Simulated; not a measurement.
The numbers below are computed, except where a source is named.
Species: neutral astatine. Configuration: [Xe] 4f14 5d10 6s1.5 6p5 7p0.5 (fractional occupations, a model configuration). Level of theory: Dirac Kohn-Sham, LDA (Slater exchange, Perdew-Wang correlation), spin-unpolarised, spherical densities, finite nucleus; open shells fill j = l - 1/2 first; Fermi nuclear charge, rms radius 5.5391 fm (a radial shooting solver on a logarithmic mesh with Libxc functionals).

X-ray form factor f0, the Fourier transform of the density (f0(0) = 85):

sin(theta)/lambda (1/angstrom),f0 (electrons)
0.05,83.318
0.1,80.009
0.15,75.858
0.2,71.564
0.25,67.497
0.3,63.729
0.4,56.963
0.5,51.064
0.6,45.988
0.8,37.959
1,31.848
1.25,25.823
1.5,21.279
2,15.942

Time and hardware: the calculation behind this took 0.18 s on one thread of Arm Neoverse V2. The host was shared with other jobs, which can slow a run.
